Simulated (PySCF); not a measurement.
Correlation energy of Hs⁹¹⁺ (hassium, charge +91)

[Ne] 3s2 3p5, 2P determinant. Calculation: PySCF 2.14, in an uncontracted even-tempered set (16 s from 37 bohr⁻², ratio 2.5; 13 p from 48 bohr⁻², ratio 2.5; 4 d from 190 bohr⁻², ratio 2.7; 4 f from 280 bohr⁻², ratio 2.7); the spin-free X2C one-electron Hamiltonian (Gaussian nucleus). Frozen: 1s2; 15 electrons correlated; the 18 highest virtual orbitals of each spin left out.

```
  level  correlation energy (mhartree)
   CCSD                        -757.25
    (T)                          -0.26
CCSD(T)                        -757.51
```

Diagnostics: T1 = 8.5e-05, D1 = 0.0003, largest double amplitude 0.007.

Spin-orbit coupling, absent here, splits the open shell strongly.

Cost of the coupled-cluster step: about 30 core-seconds, for 15 correlated electrons.

At this charge the one-electron X2C treatment keeps the bare 1/r₁₂, with no two-electron picture change or Breit term. The effect here is smaller than on the frozen 1s shell; and a scalar Hamiltonian misses the large spin-orbit splitting of the p shells, which matters for ns² → np² pairs.
